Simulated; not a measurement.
Isolated molecules relaxed with PBE0-D4/def2-TZVP; ΔE leaves out vibrations. CCSD(T)/CBS adds triple-zeta CCSD(T) − MP2 to the extrapolated MP2 energy (def2 sets, frozen cores). Functionals use def2-TZVPP. B3LYP here is the variant with VWN-RPA as its local correlation; programs differ in this. For Ga outer-core shells are correlated without core-valence functions, which leaves a few kJ/mol of doubt a bond. Scalar relativity is left out up to krypton. One conformer a species, not always the lowest.

Consider the cleavage of the Si–Ga bond: `[CH3][Ga]([F])[SiH3]` + `OC(S)S` → `OC(S)S[SiH3]` + `[CH3][GaH][F]`.

| level | ΔE (eV) |
| --- | --- |
| PBE0-D4 | -0.35 |
| ωB97M-V | -0.42 |
| B3LYP | -0.32 |
| HF/def2-TZVPP | -0.44 |

Task: What does CCSD(T)/CBS give? (Best estimate.)

Result: Computed: -0.40 eV. The listed levels differ from it by 0.05, -0.02, 0.08, -0.04 eV.

Largest T1 diagnostic among the species: 0.014.

From PBE to PBE0 (25 % exact exchange), in def2-TZVPP and without D4, ΔE moves by −0.05 eV. The D4 term adds −0.05 eV with B3LYP and −0.03 eV with PBE0; it sums over pairs of atoms, weighted by their polarisabilities, and B3LYP, whose exchange is more repulsive, gets the larger term.

CCSD(T)/CBS has its own doubt, a few kJ/mol and more with outer-core shells, so smaller differences from it don't rank the levels.

Wall times of runs on species here (7 to 11 atoms): PBE0-D4/def2-TZVPP single point (4 runs), 1.3 to 3.5 s each; wB97M-V/def2-TZVPP single point (4 runs), 5 to 12 s each; PBE0-D4/def2-TZVP relaxation (4 runs), 11 to 46 s each; CCSD(T)/def2-TZVPP single point (4 runs), 24 s to 2.8 min each. They ran on 2 to 4 threads of Arm Neoverse V2 (where recorded). Some hosts were shared with other jobs. The program was a development build.
